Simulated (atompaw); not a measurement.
# Cutoff test, Po (Z = 84), PAW (atompaw)

```json
{
 "Element": "polonium",
 "Generator": "atompaw 4.2.0.5",
 "Type": "PAW",
 "Functional": "PBE",
 "Relativity": "scalar-relativistic",
 "Frozen core": "[Xe] 4f14 5d10",
 "Valence charge": "6",
 "Reference configuration": "6s2 6p4",
 "Partial waves": "6s (bound): rc 2.35 bohr; 6s channel at 2.6 Ry: rc 2.35 bohr; 6p (bound): rc 2.35 bohr; 6p channel at 0.2 Ry: rc 2.35 bohr; 6d channel at 0.5 Ry: rc 2.35 bohr",
 "Local potential": "bessel scheme, radius 1.70 bohr",
 "Core correction": "smooth core density matched at 2.30 bohr",
 "Augmentation charge": "besselshape compensation charge, radius 2.00 bohr; PAW radius 2.35 bohr; waves and projectors: custom polynom vanderbiltortho"
}
```

The pseudo-atom Hamiltonian at the reference potential is diagonalised in spherical Bessel functions j_l(qr) that vanish at 20 bohr, with q² up to the cutoff. All-electron valence levels (Ry): 6s -1.2430, 6p -0.4132.

Task: How do the lowest levels (Ry) of each channel move with the cutoff, and are there ghosts?

Result:

```csv
cutoff (Ry),s #1,p #1,d #1,f #1,Σ f·Δε (mRy)
8,-1.2419,-0.4112,0.0536,0.1109,10.4
10,-1.2427,-0.4120,0.0533,0.1109,5.7
12,-1.2429,-0.4127,0.0531,0.1108,2.3
15,-1.2429,-0.4131,0.0530,0.1108,0.6
18,-1.2430,-0.4131,0.0530,0.1108,0.4
21,-1.2430,-0.4132,0.0530,0.1108,0.3
400,-1.2430,-0.4132,0.0530,0.1108,0.0
```

Result: no extra level below or beside the all-electron valence levels (s, p, d, f tested); 10 mRy is reached at 10 Ry and 1 mRy at 15 Ry.

Cost: the atompaw run behind this took 6.3 s on one thread (processor not recorded).
